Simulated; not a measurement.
Coupled-cluster diagnostics for Cu(THT)(OtBu) (C8H17CuOS).

Geometry of the singlet (PBE-D4/def2-SVP):

Cartesian coordinates in Å:
```
Cu 0.296 0.202 -0.042
S 0.633 2.167 -0.877
C -1.004 3.035 -0.548
C -1.743 3.112 -1.890
C -1.297 1.920 -2.747
C 0.226 1.902 -2.676
H -0.780 4.028 -0.113
H -1.538 2.427 0.205
H -2.840 3.123 -1.729
H -1.479 4.057 -2.410
H -1.696 0.971 -2.329
H -1.650 2.005 -3.796
H 0.692 0.948 -2.986
H 0.682 2.735 -3.250
O -0.143 -1.438 0.550
C 0.613 -2.119 1.518
C 0.617 -1.333 2.846
C -0.059 -3.491 1.728
C 2.064 -2.320 1.031
H 1.152 -1.863 3.663
H 1.107 -0.347 2.692
H -0.427 -1.145 3.170
H -1.108 -3.345 2.054
H 0.467 -4.107 2.487
H -0.078 -4.047 0.769
H 2.548 -1.329 0.886
H 2.060 -2.841 0.052
H 2.683 -2.907 1.743
```

Correlated methods freeze 23 core orbitals.

Question: Estimate the CCSD(T) correlation energy, the shares of MP2 and (T), T1 and the reference's ⟨S²⟩ for: charge 0, singlet, own geometry in def2-SVP; and the rough time on 2 threads of AMD EPYC 7R13 on a shared host and a share (18 GiB) of an NVIDIA H100 80GB HBM3.

Answer: 
```csv
state,basis,correlation (eV),MP2 share (%),(T) share (%),T1,⟨S²⟩ (pure),wall time
"charge 0, singlet, own geometry",def2-SVP,-52.965,92.9,3.5,0.018,0.00 (0.00),6.5 s
```
Customary marks for T1 are 0.02 (closed shells), 0.045 (open shells) and about 0.05 (3d metals). T1 stays under 0.02 throughout.
